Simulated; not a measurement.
`CC[Te]C` + `BC` → `CB[Te]C` + `CC`  (formal exchange of groups at a Te–C bond)

Computed with an electronic-structure code on PBE0-D4/def2-TZVP structures; ΔE is electronic, products minus reactants. CBS: MP2 limit from def2 TZ/QZ plus the TZ coupled-cluster correction, frozen cores. This one scheme is used for every species. DFT in def2-TZVPP. def2 core potentials past Kr. For Te outer-core shells are correlated without core-valence functions, which leaves a few kJ/mol of doubt a bond. Each species was taken in one conformer, which may not be the lowest.

CCSD(T)/CBS gives -27.8 kcal/mol.

(1) Another level gave -28.4 kcal/mol. Which?
A. HF/def2-TZVPP
B. PBE0/def2-TZVPP
C. MP2/def2-TZVPP
D. SCS-MP2/def2-TZVPP

Largest T1 diagnostic among the species: 0.013.

## Answers

(1) C. MP2/def2-TZVPP -28.4, PBE0 -29.6, SCS-MP2/def2-TZVPP -27.0, HF/def2-TZVPP -25.5 kcal/mol.

In def2-TZVPP, CCSD(T) changes the Hartree–Fock value by −2.9 kcal/mol (the triples alone add −0.6 kcal/mol) and MP2 changes it by −3.0 kcal/mol.

CCSD(T)/CBS has its own doubt, a few kJ/mol and more with outer-core shells, so smaller differences from it don't rank the levels.

Wall times of runs on species here (7 to 12 atoms): PBE0-D4/def2-TZVPP single point (4 runs), 0.65 to 2.7 s each; CCSD(T)/def2-TZVPP single point (4 runs), 6 s to 3 min each. They ran on 2 to 4 threads of Arm Neoverse V1 or Arm Neoverse V2 (where recorded). Some hosts were shared with other jobs. The program was a development build.
